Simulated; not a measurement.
```xyz
12

B    -0.4927   -1.2903    0.0678
C     0.1681   -0.1081   -0.5360
N     1.4432   -0.0300   -1.0256
B    -0.6273    0.0501    1.0743
C    -0.5441    1.1192   -0.0997
H    -1.5785   -0.8116    0.6322
H    -0.3985   -2.4710    0.0958
H     2.0397   -0.8341   -0.9336
H     1.9157    0.8560   -0.9638
H    -0.5535    0.1531    2.2583
H    -1.4602    1.3712   -0.6237
H     0.0879    1.9952    0.0541
```

Total charge 0; spin multiplicity 1. The bonds changed during the relaxation, so this is another structure than the one it started from.

Problem. List the r2SCAN/def2-TZVPP orbital energies in eV. (An estimate is asked.)

Solution. The program gave: Occupied: -385.82, -274.41, -272.83, -180.24, -179.57, -24.30, -20.55, -16.00, -14.84, -13.42, -11.91, -11.41, -10.42, -9.06, -8.73, -8.29, -7.36, -5.35. Lowest empty: -0.85, 0.10, 0.79, 1.99, 2.22, 2.51, 2.57, 2.96.
